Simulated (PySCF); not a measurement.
Telling isomers of C7H14NOP apart by NMR

[PySCF 2.14: coordinates at the GFN2-xTB level; σ from GIAO-PBE0/pcSseg-1; no relativistic terms; equivalent nuclei averaged; a single conformation; gas phase]

Shifts are taken against calculated references (same method and geometry level): TMS for 1H (σ = 31.72 ppm) and 13C (σ = 186.93 ppm). Splittings of carbon signals by F and P are missing where no couplings were computed. Where no couplings were computed, multiplicities follow the n + 1 count of equivalent neighbours, and m marks all less simple cases (inequivalent or close neighbours, rings, F or P nearby). Shifts are as computed. Against solution values, carbons near 30 ppm lie about +3 ppm off and those near 130 ppm about +5 ppm. Of 1211 compounds with measured shifts, 218 miss one by over three times the rms of a fit or turn the order of signals round; such compounds aren't used in these exercises. OH and NH positions are gas-phase values without hydrogen bonding to other molecules.

(1) Tabulate the signals of `CN=P1(C)CCC(=O)CC1`, `CCP1(=N)CCC(=O)CC1` and their relative energies.

(2) What is the quickest way to tell CN=P1(C)CCC(=O)CC1 from CCP1(=N)CCC(=O)CC1?

Results:

(1) 
```tsv
SMILES	carbon types	δC	δH	E rel. (kcal/mol)
CN=P1(C)CCC(=O)CC1	1×C 4×CH2 2×CH3	215.7, 39.9, 34.5, 33.4, 17.5	3.44 (m, 2H), 3.20 (m, 3H), 2.28 (m, 2H), 2.19 (m, 2H), 1.56 (m, 2H), 1.30 (m, 3H)	8.6
CCP1(=N)CCC(=O)CC1	1×C 5×CH2 1×CH3	215.9, 39.8, 34.9, 31.4, 7.9	3.62 (m, 2H), 2.35 (m, 2H), 2.06 (m, 2H), 1.59 (m, 2H), 1.42 (m, 2H), 1.29 (m, 3H), -0.68 (br s, 1H)	0.0
```

Energies are electronic energies at PBE0/pcSseg-1 on these geometries, without zero-point or thermal terms, each for the one conformer computed, which needn't be the lowest.

(2) Both give the same number of carbon signals, but DEPT or the intensities differ. The first has a methyl carbon bonded to N (CH3) at 33.4 ppm, the second a methyl carbon (CH3) at 7.9 ppm. Their most deshielded carbons lie at 215.7 and 215.9 ppm.

Cost: of two timed runs behind this (PBE0/pcSseg-1 NMR shielding; inputs of 24 atoms), the shorter needed 61 s of wall time and the longer 1.9 min, on one thread of Arm Neoverse N1 or Arm Neoverse V1. The hosts were shared with other jobs, which can slow a run.
